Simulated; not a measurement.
Relaxation of C2H5Si (charge +1) (drawn as [CH2+]C=[SiH2]). Method: PBE-D3(BJ)/def2-TZVP, restricted.

Input:
```yaml
crystal:
  periodic: [false, false, false]
  atoms:
    - { symbol: C, position_ang: [-0.1908, 0.5765, 0.0558] }
    - { symbol: C, position_ang: [-1.3486, -0.3172, 0.0647] }
    - { symbol: Si, position_ang: [1.3616, -0.0268, -0.0914] }
    - { symbol: H, position_ang: [-0.3379, 1.6444, 0.1456] }
    - { symbol: H, position_ang: [-2.3435, 0.0961, 0.1611] }
    - { symbol: H, position_ang: [-1.2311, -1.3903, -0.0235] }
    - { symbol: H, position_ang: [1.5817, -1.4757, -0.2146] }
    - { symbol: H, position_ang: [2.5087, 0.8929, -0.0977] }
basis:
  gaussian: { orbitals: def2-TZVP }
hamiltonian:
  xc: pbe
  dispersion: d3bj
total_charge: 1
magnetization:
  spin_polarized: false
relax:
  f_tol: 0.004
  max_steps: 150
  escape_saddle: false
```

Output:

```
[...]
mean field: 0.35 GiB planned
mean field evaluation 1: about -10003.0389 eV, gradient 7.6e1 eV
mean field evaluation 2: about -9958.0141 eV, gradient 1.3e2 eV
mean field evaluation 4: about -10014.1778 eV, gradient 3.3e1 eV
mean field evaluation 8: about -10017.2728 eV, gradient 3.7e-2 eV
mean field evaluation 16: about -10017.2472 eV, gradient 7.4e-5 eV
mean field -10017.24721375 eV, -368.1270451714 hartree, gradient 1.2e-5 eV, S^2 0.000000; 0 other end points of the search recorded, 0 dependent functions left out
the calculation of the forces begins
reference -10017.24725387 eV, -368.1270466457 hartree; 15, 15 occupied and 114, 114 virtual orbitals, 832 factors
relax step   1: F+E_penalty+E_count = -10017.39766595 eV  Δ(F+E_penalty+E_count) = +0.000e0 eV  max|allowed force component| = 5.890e0 eV/Å  Δτ_max = 0.0000 Å  (28 SCF iters, accepted)
these checks for a lower state are left out or cut short: starts, cluster_reference, orbital_swaps, neighbouring_geometries, increment
integrals: 0.04 GiB planned
832 factors; their error is unknown
mean field: 0.35 GiB planned
mean field -10017.58838251 eV, -368.1395828920 hartree, gradient 1.8e-5 eV, S^2 0.000000; 0 other end points of the search recorded, 0 dependent functions left out
the calculation of the forces begins
reference -10017.58842258 eV, -368.1395843644 hartree; 15, 15 occupied and 114, 114 virtual orbitals, 832 factors
relax step   2: F+E_penalty+E_count = -10017.73870549 eV  Δ(F+E_penalty+E_count) = -3.410e-1 eV  max|allowed force component| = 2.681e0 eV/Å  Δτ_max = 0.0769 Å  (30 SCF iters, accepted)
these checks for a lower state are left out or cut short: starts, cluster_reference, orbital_swaps, neighbouring_geometries, increment
integrals: 0.04 GiB planned
832 factors; their error is unknown
mean field: 0.35 GiB planned
mean field evaluation 32: about -10017.6691 eV, gradient 1.9e-5 eV
mean field -10017.66909380 eV, -368.1425489771 hartree, gradient 1.9e-5 eV, S^2 0.000000; 0 other end points of the search recorded, 0 dependent functions left out
the calculation of the forces begins
reference -10017.66913389 eV, -368.1425504506 hartree; 15, 15 occupied and 114, 114 virtual orbitals, 832 factors
relax step   3: F+E_penalty+E_count = -10017.81885306 eV  Δ(F+E_penalty+E_count) = -8.015e-2 eV  max|allowed force component| = 3.286e-1 eV/Å  Δτ_max = 0.0414 Å  (30 SCF iters, accepted)
these checks for a lower state are left out or cut short: starts, cluster_reference, orbital_swaps, neighbouring_geometries, increment
integrals: 0.04 GiB planned
832 factors; their error is unknown
mean field: 0.35 GiB planned
mean field -10017.67285679 eV, -368.1426872645 hartree, gradient 2.2e-5 eV, S^2 0.000000; 0 other end points of the search recorded, 0 dependent functions left out
the calculation of the forces begins
reference -10017.67289693 eV, -368.1426887395 hartree; 15, 15 occupied and 114, 114 virtual orbitals, 832 factors
relax step   4: F+E_penalty+E_count = -10017.82242747 eV  Δ(F+E_penalty+E_count) = -3.574e-3 eV  max|allowed force component| = 8.896e-2 eV/Å  Δτ_max = 0.0141 Å  (32 SCF iters, accepted)
these checks for a lower state are left out or cut short: starts, cluster_reference, orbital_swaps, neighbouring_geometries, increment
integrals: 0.04 GiB planned
832 factors; their error is unknown
mean field: 0.35 GiB planned
mean field -10017.67327890 eV, -368.1427027766 hartree, gradient 2.2e-5 eV, S^2 0.000000; 0 other end points of the search recorded, 0 dependent functions left out
the calculation of the forces begins
reference -10017.67331903 eV, -368.1427042514 hartree; 15, 15 occupied and 114, 114 virtual orbitals, 832 factors
relax step   5: F+E_penalty+E_count = -10017.82296994 eV  Δ(F+E_penalty+E_count) = -5.425e-4 eV  max|allowed force component| = 8.405e-2 eV/Å  Δτ_max = 0.0102 Å  (32 SCF iters, accepted)
these checks for a lower state are left out or cut short: starts, cluster_reference, orbital_swaps, neighbouring_geometries, increment
integrals: 0.04 GiB planned
832 factors; their error is unknown
mean field: 0.35 GiB planned
mean field -10017.67330779 eV, -368.1427038384 hartree, gradient 2.2e-5 eV, S^2 0.000000; 0 other end points of the search recorded, 0 dependent functions left out
the calculation of the forces begins
reference -10017.67334792 eV, -368.1427053132 hartree; 15, 15 occupied and 114, 114 virtual orbitals, 832 factors
relax step   6: F+E_penalty+E_count = -10017.82300054 eV  Δ(F+E_penalty+E_count) = -3.060e-5 eV  max|allowed force component| = 8.102e-2 eV/Å  Δτ_max = 0.0037 Å  (32 SCF iters, accepted)
these checks for a lower state are left out or cut short: starts, cluster_reference, orbital_swaps, neighbouring_geometries, increment
integrals: 0.04 GiB planned
832 factors; their error is unknown
mean field: 0.35 GiB planned
mean field -10017.67125660 eV, -368.1426284586 hartree, gradient 2.2e-5 eV, S^2 0.000000; 0 other end points of the search recorded, 0 dependent functions left out
the calculation of the forces begins
reference -10017.67129672 eV, -368.1426299331 hartree; 15, 15 occupied and 114, 114 virtual orbitals, 832 factors
relax step   7: F+E_penalty+E_count = -10017.82105810 eV  Δ(F+E_penalty+E_count) = +1.942e-3 eV  max|allowed force component| = 2.267e-1 eV/Å  Δτ_max = 0.0316 Å  (31 SCF iters, rejected (line search))
these checks for a lower state are left out or cut short: starts, cluster_reference, orbital_swaps, neighbouring_geometries, increment
integrals: 0.04 GiB planned
832 factors; their error is unknown
mean field: 0.35 GiB planned
mean field evaluation 64: about -10017.6739 eV, gradient 1.7e-4 eV
mean field -10017.67391860 eV, -368.1427262853 hartree, gradient 2.2e-5 eV, S^2 0.000000; 0 other end points of the search recorded, 0 dependent functions left out
the calculation of the forces begins
reference -10017.67395873 eV, -368.1427277600 hartree; 15, 15 occupied and 114, 114 virtual orbitals, 832 factors
relax step   8: F+E_penalty+E_count = -10017.82373426 eV  Δ(F+E_penalty+E_count) = -7.337e-4 eV  max|allowed force component| = 8.362e-3 eV/Å  Δτ_max = 0.0158 Å  (32 SCF iters, accepted)
these checks for a lower state are left out or cut short: starts, cluster_reference, orbital_swaps, neighbouring_geometries, increment
integrals: 0.04 GiB planned
832 factors; their error is unknown
mean field: 0.35 GiB planned
mean field -10017.67390014 eV, -368.1427256070 hartree, gradient 2.2e-5 eV, S^2 0.000000; 0 other end points of the search recorded, 0 dependent functions left out
the calculation of the forces begins
reference -10017.67394027 eV, -368.1427270815 hartree; 15, 15 occupied and 114, 114 virtual orbitals, 832 factors
relax step   9: F+E_penalty+E_count = -10017.82375751 eV  Δ(F+E_penalty+E_count) = -2.325e-5 eV  max|allowed force component| = 4.589e-3 eV/Å  Δτ_max = 0.0052 Å  (32 SCF iters, accepted)
these checks for a lower state are left out or cut short: starts, cluster_reference, orbital_swaps, neighbouring_geometries, increment
integrals: 0.04 GiB planned
832 factors; their error is unknown
mean field: 0.35 GiB planned
mean field -10017.67389990 eV, -368.1427255981 hartree, gradient 2.2e-5 eV, S^2 0.000000; 0 other end points of the search recorded, 0 dependent functions left out
the calculation of the forces begins
reference -10017.67394002 eV, -368.1427270726 hartree; 15, 15 occupied and 114, 114 virtual orbitals, 832 factors
relax step  10: F+E_penalty+E_count = -10017.82375855 eV  Δ(F+E_penalty+E_count) = -1.044e-6 eV  max|allowed force component| = 3.982e-4 eV/Å  Δτ_max = 0.0005 Å  (33 SCF iters, accepted)
integrals: 0.04 GiB planned
832 factors; their error is unknown
mean field: 0.35 GiB planned
mean field evaluation 96: about -10017.7003 eV, gradient 3.8e-2 eV
mean field -10017.67389990 eV, -368.1427255981 hartree, gradient 2.2e-5 eV, S^2 0.000000; 1 other end points of the search recorded, 0 dependent functions left out
the calculation of the forces begins
reference -10017.67394002 eV, -368.1427270726 hartree; 15, 15 occupied and 114, 114 virtual orbitals, 832 factors
Total energy: -10017.82379868 eV, -368.1482342765 hartree
Atom 0 at    -0.273604     0.603588     0.063337 Å, force     0.000112    -0.000194    -0.000003 eV/Å
Atom 1 at    -1.310192    -0.276564     0.065296 Å, force     0.000398    -0.000190    -0.000053 eV/Å
Atom 2 at     1.392794    -0.041380    -0.094542 Å, force    -0.000227    -0.000012     0.000080 eV/Å
Atom 3 at    -0.454429     1.678453     0.155834 Å, force    -0.000085     0.000306    -0.000072 eV/Å
Atom 4 at    -2.345578     0.064045     0.158658 Å, force    -0.000004    -0.000023     0.000161 eV/Å
Atom 5 at    -1.164218    -1.357155    -0.025243 Å, force    -0.000140     0.000169    -0.000146 eV/Å
Atom 6 at     1.568963    -1.509478    -0.216345 Å, force    -0.000010    -0.000128     0.000037 eV/Å
Atom 7 at     2.586364     0.838391    -0.106995 Å, force    -0.000044     0.000073    -0.000005 eV/Å
Dipole moment:     0.198487    -0.069418    -0.018258 e Å
```

Vibrations at the relaxed geometry, end of the output:

```
Total energy: -10017.82380118 eV, -368.1482343685 hartree
Atom 0 at    -0.273604     0.603588     0.063337 Å, force     0.000053    -0.000243    -0.000003 eV/Å
Atom 1 at    -1.310192    -0.276564     0.065296 Å, force     0.000522    -0.000153    -0.000057 eV/Å
Atom 2 at     1.392794    -0.041380    -0.094542 Å, force    -0.000188     0.000021     0.000079 eV/Å
Atom 3 at    -0.454429     1.678453     0.155834 Å, force    -0.000087     0.000309    -0.000072 eV/Å
Atom 4 at    -2.345578     0.064045     0.158658 Å, force    -0.000001    -0.000033     0.000160 eV/Å
Atom 5 at    -1.164218    -1.357155    -0.025243 Å, force    -0.000183     0.000145    -0.000145 eV/Å
Atom 6 at     1.568963    -1.509478    -0.216345 Å, force    -0.000065    -0.000112     0.000042 eV/Å
Atom 7 at     2.586364     0.838391    -0.106995 Å, force    -0.000050     0.000065    -0.000005 eV/Å
Dipole moment:     0.198486    -0.069417    -0.018258 e Å
Vibrations: 217.87 241.65 444.75 603.79 677.08 764.82 913.09 977.70 1005.00 1051.92 1249.53 1387.14 1548.18 2220.94 2272.92 3061.33 3100.11 3153.51 cm⁻¹, zero-point energy 1.543066 eV
```

Outcome: the intended bonds are there; minimum. Bonds are judged by distance (1.2 times the sum of covalent radii, 1.32 for bridging hydrogen, 1.5 where pieces are held stiffly; atoms across a flat four-ring of two O, N, S or halogen bridges, and doubly bridged s-block atoms, are not joined).
